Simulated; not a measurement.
Breaking the C4–H7 bond in C2H6Te (SMILES CC[TeH]) (multiplicity 1 held, fragments rigid). Energies count from the point at 1.090 Å.
Geometry at that point (charge 0, multiplicity 1):
```tsv
atom	x (Å)	y (Å)	z (Å)
Te	-0.4414	-0.1550	0.4519
H	-1.5242	-0.0119	-0.8034
C	1.2807	-0.1981	-0.8815
C	1.4841	1.0824	-1.6720
H	1.1513	-1.0651	-1.5249
H	2.1171	-0.3995	-0.2124
H	1.6069	1.9417	-1.0124
H	0.6348	1.2842	-2.3261
H	2.3775	1.0028	-2.2993
```

Restricted levels (R-, RO-) in cc, def2 and unpolarised 6-31G sets keep to the state of the molecule at rest. U- levels take the lowest unrestricted solution at each point, which mixes spins at long bonds. Active spaces are followed from a long bond inwards. Curves can end on different states.

Cores are frozen in the correlated methods. Filled d and f shells under p-block atoms count as core.

The values were computed with an electronic-structure code (Gaussian orbitals). Each number belongs to the level named beside it. In def2 rows elements past Kr take small-core potentials, without spin–orbit coupling.

```json
[
 {"level": "R-HF/def2-SVP", "energy at R = 3.489 Å (eV)": "8.228"},
 {"level": "R-MP2/def2-SVP", "energy at R = 3.489 Å (eV)": "6.412"},
 {"level": "U-MP2/def2-SVP", "energy at R = 3.489 Å (eV)": "4.839"},
 {"level": "U-SCS-MP2/def2-SVP", "energy at R = 3.489 Å (eV)": "4.889"},
 {"level": "R-CCSD/def2-SVP", "energy at R = 3.489 Å (eV)": "5.367"},
 {"level": "CASSCF(2,2)/def2-SVP", "energy at R = 3.489 Å (eV)": "[?]"},
 {"level": "SC-NEVPT2 on CASSCF(2,2)/def2-SVP", "energy at R = 3.489 Å (eV)": "4.788"},
 {"level": "FIC-MRCISD on CASSCF(2,2)/def2-SVP", "energy at R = 3.489 Å (eV)": "4.764"},
 {"level": "FIC-MRCISD+Q on CASSCF(2,2)/def2-SVP", "energy at R = 3.489 Å (eV)": "4.827"}
]
```

At this long bond R-CCSD ends too high (5.367 eV, against 4.827 eV from FIC-MRCISD+Q), which is a failure of coupled cluster on a closed-shell reference and not the bond's true energy.

Task: Some entries are withheld; supply them.

Result: 
- CASSCF(2,2)/def2-SVP, energy at R = 3.489 Å (eV): 4.377

Doubts at one or more of the structures used: a restricted determinant that unrestricted orbitals would lower (R-HF/def2-SVP, R-MP2/def2-SVP, R-CCSD/def2-SVP); a spin-contaminated determinant (U-MP2/def2-SVP, U-SCS-MP2/def2-SVP); other coupled-cluster roots lie near (R-CCSD/def2-SVP); T1 above 0.05 (R-CCSD/def2-SVP).

The program is an electronic-structure code.
